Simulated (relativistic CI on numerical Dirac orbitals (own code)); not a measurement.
Sensitivity of the levels of Mt32+ to α and to the nuclear radius

Method of calculation: Dirac-Coulomb-Breit CI, KLI orbitals optimised for each configuration, derivatives by finite differences, unscaled Slater integrals, QED left out (own radial code, finite nucleus).

Configuration list (outside the closed core [Kr] 4d10 4f14): 5s2 5p6 5d9, 5s2 5p6 5d8 5f, 5s2 5p5 5d10, 5s2 5p6 5d8 6s, 5s2 5p5 5d9 5f, 5s 5p6 5d10, 5s2 5p6 5d7 5f 6s, 5s2 5p6 5d7 6s2. Levels of other configurations are missing.

With x = (α/α₀)² − 1 an excitation energy changes as ω = ω₀ + qx; K = 2q/ω₀ is the relative enhancement. Terms are leading LS components, so labels can repeat. The field-shift factor is F = δν/δ⟨r²⟩ for the transition from the lowest level.

Lowest level 5s2 5p6 5d9 2D_5/2.

```csv
Level,ω₀ (cm⁻¹),q (cm⁻¹),F (GHz/fm²)
5s2 5p6 5d9 2D_3/2,252657,257100,77.1
5s2 5p5 5d10 2P°_3/2,1490532,102900,240
5s2 5p6 5d8 5f 4D°_5/2,1496341,-10540,221
5s2 5p6 5d8 5f 4F°_7/2,1507732,-5385,224
5s2 5p6 5d8 5f 2I°_13/2,1525469,-11750,222
5s2 5p6 5d8 5f 4G°_9/2,1528581,-7114,227
5s2 5p6 5d8 5f 2F°_5/2,1529078,-5051,227
5s2 5p5 5d10 2P°_3/2,1530695,147900,255
5s2 5p6 5d8 5f 4H°_11/2,1537877,-8348,226
5s2 5p6 5d8 5f 2G°_7/2,1550507,-5967,229
5s2 5p6 5d8 5f 2D°_3/2,1552705,-8315,234
5s2 5p6 5d8 5f 2H°_9/2,1566195,-8625,232
5s2 5p6 5d8 5f 2P°_1/2,1570089,-219,237
```

At this charge energies of transitions that change n are usually good to better than 1 %, and those within a shell (Δn = 0) to a few per cent.

Task: Which transition from the lowest level has the largest |K|?

Result: 5s2 5p6 5d9 2D_3/2 at 252657 cm⁻¹, K = 2.04.
